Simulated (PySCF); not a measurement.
Constitutional and geometric isomers with formula CH4BN. Isolated molecules, 0 K electronic values unless said otherwise. One relaxed conformer stands for each flexible species; it need not be the lowest. Strings in code marks are SMILES.

The S1 excitation (TDA) from two functionals at the same geometries (PBE0-D3(BJ)/def2-TZVP), both in PySCF: PBE-D3(BJ)/def2-TZVP and ωB97X-D3(BJ)/def2-TZVP. Excitations are Tamm–Dancoff values on a coarser integration grid. The basis has no diffuse functions, so Rydberg states are missing or too high.

| species | PBE-D3(BJ)/def2-TZVP (eV) | ωB97X-D3(BJ)/def2-TZVP (eV) |
|---|---|---|
| `C=BN` | 4.60 | 4.92 |
| `B=NC` | 6.39 | 6.69 |
| `[H]/B=C/N` | 1.87 | 2.15 |
| `C=NB` | 4.84 | 4.91 |

Over these rows, drawn at random from the members with no instability flagged (it was tested for open shells, ions and some series alone), PBE minus ωB97X-D3(BJ): mean -0.25 eV, from -0.32 eV to -0.07 eV.
